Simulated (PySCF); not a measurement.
The complex [Fe(NCO)4]- (charge -1) contains Fe(III), shell d5. The structure is a PBE0-D3(BJ)/def2-SVP geometry optimised for multiplicity 6; coordination tetrahedral, point group C3v, metal–donor distances 1.91 Å.

```
13

Fe    0.000    0.000    0.000
N     1.103    1.100    1.100
C     1.778    1.798    1.798
O     2.447    2.487    2.487
N     1.100   -1.100   -1.100
C     1.790   -1.790   -1.790
O     2.474   -2.474   -2.474
N    -1.100   -1.103    1.100
C    -1.798   -1.778    1.798
O    -2.487   -2.447    2.487
N    -1.100    1.100   -1.103
C    -1.798    1.798   -1.778
O    -2.487    2.487   -2.447
```

Method (PySCF 2.14, density fitting): CASSCF(5,5) with orbitals averaged over all microstates of the shell, strongly contracted NEVPT2 on the averaged canonical orbitals; basis x2c-TZVPall on the metal, x2c-SVPall elsewhere; spin-free X2C; IEF-PCM dichloromethane; spin-orbit coupling by state interaction with the mean-field operator over all roots.

(1) Which term lies lowest, and with what spin?

(2) Which is the lowest state of another spin?

(3) Give the fitted ligand-field and repulsion parameters.

(4) What are the magnetic parameters?

NEVPT2 on the d shell alone tends to put d–d bands too high for such charged or covalently bound ions. Gaps between spin states lean to high spin in this active space.

The job took 37 s on one thread of Arm Neoverse V1 (shared host), with 216 basis functions and a peak of 1 GiB, launched as `OMP_NUM_THREADS=1 python lf_run.py task.json out`.

Answers

(1) 6A1 (S = 5/2, orbital degeneracy 1), with 2.0 electrons in the lower (e-type) set and 3.0 in the upper (t2-type) set, by NEVPT2.

(2) 4A2 (from 4T1) at 23987 cm⁻¹ by NEVPT2; CASSCF alone puts it at 28457 cm⁻¹ above the same ground state.

(3) At CASSCF level (the NEVPT2 levels don't fit a ligand-field model well): orbital energies 0, 0, 6115, 6115, 6130 cm⁻¹; 10Dq = 6120 cm⁻¹ (difference of the means of the two sets); B = 1106 cm⁻¹; C = 4187 cm⁻¹; B over its free-ion value at the same level 0.855; rms of the fit 192 cm⁻¹; ζ = 422 cm⁻¹ (free ion 466).

(4) The ground multiplet follows a spin Hamiltonian with S = 5/2, g = 2.002, 2.002, 2.002, D = 0 (spin-orbit part alone); the lowest levels hold 100 % of the spin-free ground state. μeff is 5.92 μB at 300 K and 5.92 μB at 10 K; the spin-only value is 5.92 μB.
